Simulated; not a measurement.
Consider the formal exchange of groups at the Si–C bond: `C[SiH](I)C=N` + SiH₄ → `C[SiH]([SiH3])I` + `C=N`.

Program: an electronic-structure code. Geometries: PBE0-D4/def2-TZVP. ΔE: electronic, gas phase. CBS: MP2 limit from def2 TZ/QZ plus the TZ coupled-cluster correction, frozen cores. This one scheme is used for every species. Functionals use def2-TZVPP. B3LYP here is the variant with VWN-RPA as its local correlation; programs differ in this. Elements past krypton have def2 core potentials. For I outer-core shells are correlated without core-valence functions, which leaves a few kJ/mol of doubt a bond. One conformer a species, not always the lowest.

`C[SiH](I)C=N`:

Cartesian coordinates in Å:
```
C -1.436 -0.499 -0.595
Si 0.261 0.218 -0.780
I 0.154 2.581 -1.438
C 1.204 0.182 0.853
N 0.649 -0.382 1.846
H -1.994 0.046 0.168
H -1.355 -1.542 -0.278
H -1.983 -0.453 -1.539
H 1.066 -0.457 -1.830
H 2.197 0.651 0.912
H 1.238 -0.345 2.681
```

SiH₄:

Cartesian coordinates in Å:
```
Si 0.000 0.000 0.000
H 0.972 0.030 -1.122
H -1.260 -0.641 -0.453
H -0.283 1.387 0.446
H 0.572 -0.776 1.129
```

`C[SiH]([SiH3])I`:

```xyz
11

C     0.211   -0.823    1.542
Si   -0.660    0.283    0.316
Si    0.572    0.671   -1.632
I    -2.749   -0.801   -0.403
H     0.469   -1.780    1.085
H    -0.428   -1.013    2.407
H     1.131   -0.343    1.887
H    -1.060    1.562    0.960
H     0.870   -0.631   -2.286
H     1.857    1.353   -1.313
H    -0.212    1.524   -2.563
```

`C=N`:

Cartesian coordinates in Å:
```
C -0.326 0.103 -0.189
N 0.891 0.250 0.106
H -0.975 -0.688 0.204
H -0.787 0.804 -0.887
H 1.197 -0.468 0.765
```

```json
{"level": "PBE-D4", "ΔE (kJ/mol)": "-14.7", "difference from CCSD(T)/CBS": "-8.3"}
{"level": "r2SCAN-D4", "ΔE (kJ/mol)": "-8.0", "difference from CCSD(T)/CBS": "-1.6"}
{"level": "PBE0-D4", "ΔE (kJ/mol)": "-14.1", "difference from CCSD(T)/CBS": "-7.7"}
{"level": "B3LYP-D4", "ΔE (kJ/mol)": "-5.0", "difference from CCSD(T)/CBS": "1.4"}
{"level": "ωB97X-V", "ΔE (kJ/mol)": "-6.0", "difference from CCSD(T)/CBS": "0.4"}
{"level": "ωB97M-V", "ΔE (kJ/mol)": "-0.8", "difference from CCSD(T)/CBS": "5.6"}
{"level": "B2PLYP", "ΔE (kJ/mol)": "-3.0", "difference from CCSD(T)/CBS": "3.4"}
{"level": "PBE", "ΔE (kJ/mol)": "-15.0", "difference from CCSD(T)/CBS": "-8.6"}
{"level": "r2SCAN", "ΔE (kJ/mol)": "-8.2", "difference from CCSD(T)/CBS": "-1.8"}
{"level": "PBE0", "ΔE (kJ/mol)": "-14.2", "difference from CCSD(T)/CBS": "-7.8"}
{"level": "B3LYP", "ΔE (kJ/mol)": "-5.1", "difference from CCSD(T)/CBS": "1.3"}
{"level": "HF/def2-TZVPP", "ΔE (kJ/mol)": "-0.3", "difference from CCSD(T)/CBS": "6.1"}
{"level": "MP2/def2-TZVPP", "ΔE (kJ/mol)": "-0.3", "difference from CCSD(T)/CBS": "6.1"}
{"level": "SCS-MP2/def2-TZVPP", "ΔE (kJ/mol)": "0.7", "difference from CCSD(T)/CBS": "7.1"}
{"level": "CCSD/def2-TZVPP", "ΔE (kJ/mol)": "-5.0", "difference from CCSD(T)/CBS": "1.4"}
{"level": "CCSD(T)/def2-TZVPP", "ΔE (kJ/mol)": "-5.0", "difference from CCSD(T)/CBS": "1.4"}
{"level": "HF/def2-QZVPP", "ΔE (kJ/mol)": "0.1", "difference from CCSD(T)/CBS": "6.5"}
{"level": "MP2/def2-QZVPP", "ΔE (kJ/mol)": "-1.0", "difference from CCSD(T)/CBS": "5.4"}
{"level": "SCS-MP2/def2-QZVPP", "ΔE (kJ/mol)": "0.1", "difference from CCSD(T)/CBS": "6.5"}
{"level": "HF/CBS(def2)", "ΔE (kJ/mol)": "0.2", "difference from CCSD(T)/CBS": "6.6"}
{"level": "MP2/CBS(def2)", "ΔE (kJ/mol)": "-1.7", "difference from CCSD(T)/CBS": "4.7"}
{"level": "CCSD/CBS(def2)", "ΔE (kJ/mol)": "-6.4", "difference from CCSD(T)/CBS": "0.0"}
{"level": "CCSD(T)/CBS", "ΔE (kJ/mol)": "-6.4", "difference from CCSD(T)/CBS": "0"}
```

Largest T1 diagnostic among the species: 0.012.

CCSD(T)/CBS has its own doubt, a few kJ/mol and more with outer-core shells, so smaller differences from it don't rank the levels.

Wall-clock times of runs on species here (5 to 11 atoms): PBE-D4/def2-TZVPP single point (4 runs), 0.6 to 3.1 s each; B3LYP-D4/def2-TZVPP single point (4 runs), 0.65 to 6 s each; B97M-V/def2-TZVPP single point (3 runs), 2 to 7.5 s each; PBE0-D4/def2-TZVP vibrational analysis (3 runs), 9 s to 2.9 min each; PBE0-D4/def2-TZVP relaxation (4 runs), 2 to 31 s each; CCSD(T)/def2-TZVPP single point (4 runs), 1 s to 3.3 min each. They ran on 2 to 4 threads of Arm Neoverse V2 or Intel Xeon at 2.8 GHz (where recorded). Some hosts were shared, so the times are rough. The program was a development build.
